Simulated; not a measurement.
Ionisation ladder of actinium, from Ac44+ to Ac65+. Each ion is in the ground configuration listed by NIST, and IE = E(next ion) - E(this ion). All-electron calculation, scalar-relativistic Kohn-Sham, r2SCAN, spin-polarised, spherical densities, finite nucleus; open shells are filled with parallel spins first (spin-orbit coupling, left out, can overturn this in heavy ions); meta-GGA in the generalised Kohn-Sham scheme; Fermi nuclear charge, rms radius 5.6697 fm. Program: a radial shooting solver on a logarithmic mesh with Libxc functionals.

species,configuration,E (hartree),"IE, Delta-SCF (eV)",-e(HOMO) (eV),HOMO,<r> HOMO (bohr),"IE, NIST (eV)",kind,error (eV)
Ac44+,[Kr] 4d9,-24457.9391,2386.7,2355.5,4d down,0.333,2362,theory,+24.7
Ac45+,[Kr] 4d8,-24370.2309,2452.7,2421.4,4d down,0.331,2430,theory,+22.7
Ac46+,[Kr] 4d7,-24280.0964,2518.9,2487.5,4d down,0.329,2503,theory,+15.9
Ac47+,[Kr] 4d6,-24187.5294,2585.2,2553.8,4d down,0.327,2572,theory,+13.2
Ac48+,[Kr] 4d5,-24092.5254,2676.3,2643.7,4d up,0.325,2639,theory,+37.3
Ac49+,[Kr] 4d4,-23994.1733,2745.2,2712.5,4d up,0.323,2762,theory,-16.8
Ac50+,[Kr] 4d3,-23893.2875,2814.4,2781.6,4d up,0.321,2833,theory,-18.6
Ac51+,[Kr] 4d2,-23789.8599,2883.7,2850.8,4d up,0.319,2908,theory,-24.3
Ac52+,[Kr] 4d1,-23683.8848,2953.2,2920.2,4d up,0.317,2980,theory,-26.8
Ac53+,[Kr],-23575.3577,3339.7,3307.8,4p,0.319,3264,theory,+75.7
Ac54+,[Ar] 3d10 4s2 4p5,-23452.6271,3407.3,3376.2,4p down,0.318,3334,theory,+73.3
Ac55+,[Ar] 3d10 4s2 4p4,-23327.4095,3473.0,3443.0,4p down,0.316,3409,theory,+64.0
Ac56+,[Ar] 3d10 4s2 4p3,-23199.7796,3566.8,3534.2,4p up,0.315,3479,theory,+87.8
Ac57+,[Ar] 3d10 4s2 4p2,-23068.7029,3635.8,3603.9,4p up,0.314,3811,theory,-175.2
Ac58+,[Ar] 3d10 4s2 4p1,-22935.0889,3702.8,3672.0,4p up,0.312,3893,theory,-190.2
Ac59+,[Ar] 3d10 4s2,-22799.0145,4107.0,4079.2,4s,0.300,4093,theory,+14.0
Ac60+,[Ar] 3d10 4s1,-22648.0852,4187.6,4159.6,4s up,0.299,4175,semi-emp.,+12.6
Ac61+,[Ar] 3d10,-22494.1954,6844.0,6768.9,3d,0.139,6767,theory,+77.0
Ac62+,[Ar] 3d9,-22242.6823,7003.5,6928.1,3d down,0.139,6923,theory,+80.5
Ac63+,[Ar] 3d8,-21985.3073,7163.6,7087.9,3d down,0.138,7088,theory,+75.6
Ac64+,[Ar] 3d7,-21722.0483,7324.2,7248.3,3d down,0.137,7265,theory,+59.2
Ac65+,[Ar] 3d6,-21452.8900,7484.8,7409.0,3d down,0.136,7430,theory,+54.8

Reference values: NIST Atomic Spectra Database (exp. = measured, semi-emp. = semi-empirical, theory = theoretical value adopted there). The ionisation energy per charge of the ion left behind rises most, in proportion, at Ac61+ ([Ar] 3d10), from 68.648 to 110.39 eV. Open shells are spherical and high-spin; term and fine-structure splittings are not resolved. Spin-orbit splitting is averaged out at the scalar-relativistic level.

Timing: 23 timed runs behind this needed 0.1 to 0.15 s of wall time each (median 0.13 s), on one thread (processor not recorded).
